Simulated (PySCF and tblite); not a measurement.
C4H5NOS, numbered as in [CH3:1][S:2][c:3]1[cH:4][n:5][o:6][cH:7]1.

The ensemble was built from 60 distance-geometry starts (ETKDG and KDG, MMFF94s, GFN2-xTB) and rests on GFN2-xTB geometries. Free energies are PBE0-D3(BJ)/pcSseg-1 single points with GFN2-xTB rigid-rotor and vibrational terms (modes under about 100 cm⁻¹ blended into free rotors). Symmetry numbers and mirror images are counted. Conformers within 2.5 kcal/mol (GFN2-xTB free energy) were kept, 6 at most. GIAO shieldings: PBE0/pcSseg-1. Shifts are against TMS (¹H), TMS (¹³C), NH3 (¹⁵N) at the same level. (PySCF 2.14, tblite 0.8.)

**Question.** What shifts does this protocol give at 298.15 K under fast conformational exchange?

**Answer.** ¹H: 8.11 (H4, 1H), 8.04 (H7, 1H), 2.42 (H1, 3H) ppm. ¹³C: 155.9 (C7), 150.5 (C4), 127.3 (C3), 19.9 (C1) ppm. ¹⁵N: 425.8 (N5) ppm.

**Question.** How do the conformers differ?

**Answer.** Torsions listed: C1–S2–C3–C4.
```tsv
conformer	shape	weight %
1	180°	81.0
2	0°	19.0
```

| signal | 1 | 2 | average |
| --- | --- | --- | --- |
| H1 | 2.41 | 2.48 | 2.42 |
| H4 | 8.14 | 8.01 | 8.11 |
| H7 | 7.97 | 8.38 | 8.04 |
| C1 | 20.0 | 19.3 | 19.9 |
| C3 | 127.6 | 125.7 | 127.3 |
| C4 | 151.0 | 148.3 | 150.5 |
| C7 | 155.4 | 158.0 | 155.9 |
| N5 | 426.0 | 425.2 | 425.8 |

**Question.** Which signal moves most, for its nucleus, between 250 and 350 K through the change of populations alone?

**Answer.** H7: 8.03 ppm at 250 K, 8.04 ppm at 298.15 K, 8.06 ppm at 350 K.

The minima are those of GFN2-xTB; planar forms about aryl–S or allylic bonds may be saddles in DFT. Unscaled ¹⁵N shifts at such levels can be off by tens of ppm; differences between conformers or isomers are more reliable. Shifts are unscaled: against experiment ¹³C can be off by 15 ppm or more and ¹H by 0.8 ppm.


¹⁵N shifts are against a computed isolated NH3 molecule, about 20 ppm from the liquid.

Conformer gaps in pcSseg-1 on xTB geometries can be 2 kcal/mol off for S=O, P=O and other polar bonds.

The run behind this (12 atoms in its input) took 27 s of wall time on one thread of Arm Neoverse V1. The host was shared, so the time is rough.
